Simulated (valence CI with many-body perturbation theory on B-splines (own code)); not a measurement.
**Forbidden lines of Lr LXII**

Computed by valence CI with perturbative core correlation (CI+MBPT): six valence electrons over a frozen Dirac-Fock core [Kr], radial functions for each j: 7 s, 7 p, 8 d, 6 f, 4 g, 1 h, with the one-electron correlation potential Σ1 (screened to all orders), the two-electron term Σ2, the three-electron term Σ3, Breit, model QED; selected single and double excitations, second order for the rest, scaled by the run's own slope (own B-spline code, finite nucleus).

No measured spectrum was set against this ion. As an estimate, large intervals hold to a few tenths of a per cent, small ones and those within an open d or f shell to about a per cent. Among the levels kept, up to 680 cm⁻¹ of a level comes from second order outside the variational space, and about a tenth of that is noise between levels of different J, which matters for small intervals. The list stops below the first excitations out of the core. Only levels of the ground parity were solved; by the run's estimate the other parity begins above the list, which can be wrong where configurations are misplaced.

Lines 51 to 79 of 79 in falling wavelength, among levels below 1797600 cm⁻¹, chosen from the decays that carry over 1 % of a level's rate. Wavelengths and rates use the calculated energies. Electric multipoles are in the length gauge with retardation, E1 and E2 with the static RPA response of the core. M1 uses the relativistic operator with retardation. Weak lines are less certain than strong ones. Lines between different terms over intervals too small for the method are left out, as are lines whose strength nearly cancels. The highest levels of a list are the least certain. Branching is blank where the lifetime is uncertain.

Levels are named by their leading jj configuration (3d3/2^4 stands for four electrons in 3d with j = 3/2), which in mixed levels can hold well under half, so a name can repeat and another be missing. Letters in brackets count levels of one name in rising energy.

```
λ vac (nm)                      Upper                      Lower  Type   A (s⁻¹)  Branch %
     11.96      (4d3/2^2 4d5/2^4) J=6      (4d3/2^3 4d5/2^3) J=5    M1  1.81e+06      29.9
     11.93  (4d3/2^2 4d5/2^4) J=4 [c]  (4d3/2^3 4d5/2^3) J=3 [c]    M1  4.15e+06      46.2
     11.91  (4d3/2^2 4d5/2^4) J=2 [b]  (4d3/2^3 4d5/2^3) J=2 [a]    M1  4.78e+06      49.8
     11.87  (4d3/2^2 4d5/2^4) J=4 [c]  (4d3/2^3 4d5/2^3) J=4 [b]    M1  3.15e+06      35.1
     11.81  (4d3/2^2 4d5/2^4) J=3 [a]  (4d3/2^3 4d5/2^3) J=4 [a]    M1  5.79e+06      33.8
     11.78  (4d3/2^2 4d5/2^4) J=3 [a]  (4d3/2^3 4d5/2^3) J=3 [a]    M1  6.96e+06      40.6
     11.63      (4d3/2^2 4d5/2^4) J=5  (4d3/2^3 4d5/2^3) J=4 [a]    M1  6.26e+05       5.8
     11.54      (4d3/2^3 4d5/2^3) J=0      (4d3/2^4 4d5/2^2) J=2    E2  5.76e+04          
     11.51  (4d3/2^2 4d5/2^4) J=4 [b]      (4d3/2^3 4d5/2^3) J=5    M1  5.65e+06      67.4
     11.51  (4d3/2^3 4d5/2^3) J=3 [b]      (4d3/2^4 4d5/2^2) J=4    M1  2.62e+06      71.7
     11.48      (4d3/2^2 4d5/2^4) J=1  (4d3/2^3 4d5/2^3) J=1 [a]    M1  5.17e+06      35.3
     11.23  (4d3/2^2 4d5/2^4) J=2 [c]  (4d3/2^3 4d5/2^3) J=3 [b]    M1  5.02e+05       3.4
     11.21  (4d3/2^2 4d5/2^4) J=3 [b]  (4d3/2^3 4d5/2^3) J=4 [a]    M1  8.15e+05       6.8
     11.19  (4d3/2^2 4d5/2^4) J=2 [b]  (4d3/2^3 4d5/2^3) J=1 [a]    M1  2.38e+05       2.5
     11.13  (4d3/2^3 4d5/2^3) J=1 [b]      (4d3/2^4 4d5/2^2) J=2    M1  2.90e+05       5.8
     11.12  (4d3/2^2 4d5/2^4) J=2 [c]  (4d3/2^3 4d5/2^3) J=2 [a]    M1  6.58e+05       4.4
     11.09  (4d3/2^3 4d5/2^3) J=4 [b]      (4d3/2^4 4d5/2^2) J=2    E2  2.71e+03       1.8
     11.04  (4d3/2^3 4d5/2^3) J=3 [c]      (4d3/2^4 4d5/2^2) J=2    M1  1.28e+06      55.4
     11.02  (4d3/2^3 4d5/2^3) J=2 [b]      (4d3/2^4 4d5/2^2) J=2    M1  7.28e+05      94.3
     10.95  (4d3/2^2 4d5/2^4) J=4 [b]  (4d3/2^3 4d5/2^3) J=3 [a]    M1  7.25e+05       8.6
     10.93  (4d3/2^2 4d5/2^4) J=4 [c]  (4d3/2^3 4d5/2^3) J=3 [b]    M1  1.30e+05       1.4
     10.89  (4d3/2^2 4d5/2^4) J=2 [b]  (4d3/2^3 4d5/2^3) J=3 [a]    M1  1.17e+06      12.2
     10.63  (4d3/2^3 4d5/2^3) J=4 [b]      (4d3/2^4 4d5/2^2) J=4    M1  1.31e+05      85.7
     10.63  (4d3/2^3 4d5/2^3) J=4 [b]      (4d3/2^4 4d5/2^2) J=4    E2  1.29e+04       8.5
     10.58  (4d3/2^3 4d5/2^3) J=3 [c]      (4d3/2^4 4d5/2^2) J=4    M1  1.02e+06      44.1
     10.57  (4d3/2^3 4d5/2^3) J=2 [b]      (4d3/2^4 4d5/2^2) J=4    E2  2.65e+04       3.4
     10.23  (4d3/2^2 4d5/2^4) J=2 [c]  (4d3/2^3 4d5/2^3) J=3 [a]    M1  1.07e+06       7.1
     10.00  (4d3/2^2 4d5/2^4) J=4 [c]  (4d3/2^3 4d5/2^3) J=4 [a]    M1  8.73e+05       9.7
     9.979  (4d3/2^2 4d5/2^4) J=4 [c]  (4d3/2^3 4d5/2^3) J=3 [a]    M1  6.00e+05       6.7
```

Cost: the calculation behind this took 18 min of wall time on one thread of Intel Xeon at 2.3 GHz. The host was shared with other jobs, which can slow a run.
